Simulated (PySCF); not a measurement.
## Finite-field polarisability of Te⁻ (tellurium, charge -1)

[Kr] 4d10 5s2 5p5, 2P determinant. All numbers are calculated (PySCF 2.14, a scalar-relativistic core potential, in aug-cc-pVQZ-PP with ECP28MDF (7s7p5d3f2g, 92 functions)). Frozen: 4s2 4p6 4d10. Energy changes in a uniform field (μhartree):

| axis | F (au) | HF | MP2 | CCSD | CCSD(T) |
| --- | --- | --- | --- | --- | --- |
| x | 0.0017 | -97.361 | -104.665 | -103.389 | -105.736 |
| x | 0.0034 | -389.671 | -418.971 | -413.888 | -423.311 |
| y | 0.0015 | -101.615 | -109.768 | -107.019 | -110.241 |
| y | 0.003 | -407.011 | -439.734 | -428.729 | -441.680 |

By symmetry the remaining axis equals y.

(1) Derive α along x at CCSD(T) from the two fields.

(2) And the mean polarisability at each level?

The polarisability of an anion needs two sets of diffuse s and p functions; this basis lacks them, so these values show the method and not the converged property.

Answers

(1) With ΔE = −αF²/2 − γF⁴/24, α = −(16 ΔE(F) − ΔE(2F))/(6F²) = 73.15 bohr³.

(2) The components xx, yy, zz at CCSD(T) are 73.15, 97.94, 97.94, the third axis being equal by symmetry to one of the two computed. Means: HF 82.64, MP2 89.15, CCSD 87.23, CCSD(T) 89.68 bohr³.
